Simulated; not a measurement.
A set of 12 reactions (ligand exchange), with CCSD(T)/CBS values in kJ/mol:

| reaction | ΔE |
| --- | --- |
| `C=CC[SiH](F)F` + `C=C[SiH2]O` → `C=C[SiH2]O[SiH](F)F` + `C=CC` | -138.6 |
| `F[Si](F)(F)S` + H–F → `F[Si](F)(F)F` + H₂S | -90.4 |
| `[CH3][GaH]/[N]=C\[SiH3]` + `C[SiH2][TeH]` → `C[SiH2][Te][SiH3]` + `C=[N][GaH][CH3]` | -75.0 |
| `Cl[CH2][SnH3]` + `N=C=O` → `O=C=[N][SnH3]` + `CCl` | -73.7 |
| `C[CH2][GeH2][Cl]` + HBr → `[Cl][GeH2][Br]` + `CC` | -84.4 |
| `C/C=[CH]/[AlH2]` + `[CH2]1[NH][AlH]1` → `[AlH2][N]1[CH2][AlH]1` + `C=CC` | -96.9 |
| `C[Se]CN` + PH₃ → `C[Se]P` + CH₃NH₂ | -45.5 |
| `CN(C)N[SiH3]` + `C=N[SiH2]N` → `C=N[SiH2]N[SiH3]` + `CN(C)N` | -24.5 |
| `F[CH2][AlH][O][SiH3]` + `O=C[TeH]` → `O=C[Te][SiH3]` + `[OH][AlH][CH2]F` | 45.1 |
| `O=C[SiH]([SiH3])[SiH3]` + `C=C=C(N)F` → `C=C=C(F)N[SiH3]` + `O=C[SiH2][SiH3]` | -38.7 |
| `BC(F)C[SiH3]` + `O[SiH](Cl)Cl` → `[SiH3]O[SiH](Cl)Cl` + `BC(C)F` | -111.1 |
| `[CH3][SnH2][B](N)F` + H–F → `NB(F)F` + `[CH3][SnH3]` | -141.8 |

Program: an electronic-structure code. Geometries: PBE0-D4/def2-TZVP. ΔE: electronic, gas phase. CBS: MP2 limit from def2 TZ/QZ plus the TZ coupled-cluster correction, frozen cores. This one scheme is used for every species. Double bonds are as drawn, so ΔE can hold a change between cis and trans. Functionals use def2-TZVPP. B3LYP here is the variant with VWN-RPA as its local correlation; programs differ in this. def2 core potentials past Kr. For Br, Ga, Ge, Se, Sn, Te outer-core shells are correlated without core-valence functions, which leaves a few kJ/mol of doubt a bond. Scalar relativity is left out up to krypton. One conformer a species, not always the lowest.

Problem. Give the mean, mean absolute and largest difference (level minus CCSD(T)/CBS, kJ/mol) for: PBE-D4, r2SCAN-D4, PBE0-D4, B3LYP-D4, ωB97M-V, B2PLYP, r2SCAN, B3LYP, MP2/def2-TZVPP, HF/def2-QZVPP, MP2/def2-QZVPP, SCS-MP2/def2-QZVPP, HF/CBS(def2), CCSD/CBS(def2). (Best estimate.)

Solution. The program gave:
```tsv
level	mean	mean absolute	largest
PBE-D4	6.7	10.3	20.5
r2SCAN-D4	0.1	4.3	-16.1
PBE0-D4	2.8	6.9	15.5
B3LYP-D4	-0.8	4.0	-12.7
ωB97M-V	0.1	3.6	-13.3
B2PLYP	-2.9	5.0	-16.4
r2SCAN	-0.3	4.6	-17.5
B3LYP	-2.5	6.0	-20.0
MP2/def2-TZVPP	-1.5	2.8	-6.8
HF/def2-QZVPP	-15.4	21.3	-47.2
MP2/def2-QZVPP	-1.9	2.2	-7.8
SCS-MP2/def2-QZVPP	-3.8	5.0	-10.3
HF/CBS(def2)	-15.5	21.5	-47.2
CCSD/CBS(def2)	-1.9	2.8	-5.3
```

The largest T1 diagnostic in the set is 0.018, for `N=C=O` (customary mark 0.02).

CCSD(T)/CBS is a level of theory with its own doubt, and the functionals carry their triple-zeta basis error, so these figures describe this set and don't rank the functionals.

Wall-clock times of runs on species here (2 to 15 atoms): PBE-D4/def2-TZVPP single point (46 runs), 0.2 to 7 s each on 2 to 4 threads, plus one NVIDIA H100 GPU for 2 of the runs; r2SCAN-D4/def2-TZVPP single point (46 runs), 0.45 to 13 s each on 2 to 4 threads, plus one NVIDIA H100 GPU for 2 of the runs; PBE0-D4/def2-TZVP relaxation (46 runs), 0.6 s to 2.1 min each on 2 to 4 threads, plus one NVIDIA H100 GPU for 3 of the runs; PBE0-D4/def2-TZVP vibrational analysis (35 runs), 1.2 s to 5.9 min each on 2 to 4 threads. They ran on various AMD EPYC, Arm Neoverse and Intel Xeon processors (where recorded). Some hosts and some GPUs were shared, and the program was a development build.
